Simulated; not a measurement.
All-electron atom: K III in [Ne] 3s2 3p5.

Calculated with a radial shooting solver on a logarithmic mesh with Libxc functionals: non-relativistic Kohn-Sham, LDA (Slater exchange, VWN5 correlation), spin-polarised, spherical densities, point nucleus; open shells are filled with parallel spins first.

Energy parts (Ry):
| part | energy |
|---|---|
| total | -1193.74547 |
| kinetic | 1191.78280 |
| electron-nucleus | -2808.91407 |
| Hartree | 485.44631 |
| exchange-correlation | -62.06050 |

Orbitals (lengths in bohr, moments of r in powers of bohr; r(max) is where P^2 peaks):
orbital,occ.,eigenvalue (Ry),<r>,r(max),<r^4>
1s up,1,-258.5970,0.08174,0.05365,0.0002066
1s down,1,-258.5758,0.08174,0.05365,0.0002066
2s up,1,-27.40076,0.3912,0.3210,0.05860
2s down,1,-27.37887,0.3911,0.3210,0.05844
2p up,3,-22.29891,0.3517,0.2631,0.04934
2p down,3,-22.27182,0.3516,0.2632,0.04919
3s up,1,-4.14455,1.239,1.069,5.040
3s down,1,-4.05843,1.243,1.069,5.140
3p up,3,-2.92523,1.351,1.128,7.870
3p down,2,-2.84422,1.360,1.130,8.156

The highest occupied level is 3p down at -38.698 eV. For comparison, the ionisation energy in NIST's Atomic Spectra Database is 45.803 eV (semi-empirical). In exact Kohn-Sham theory the highest level is minus the ionisation energy, but local and semilocal functionals leave it too shallow, through self-interaction and a potential that decays too fast; potentials with the right tail come closer. Summed over all electrons, <r^2> = 15.62 bohr^2, which gives a Langevin (diamagnetic) susceptibility term of -12.4 x 10^-6 cm^3/mol.

Time and hardware: the run behind this took 0.14 s of wall time on one thread (processor not recorded).
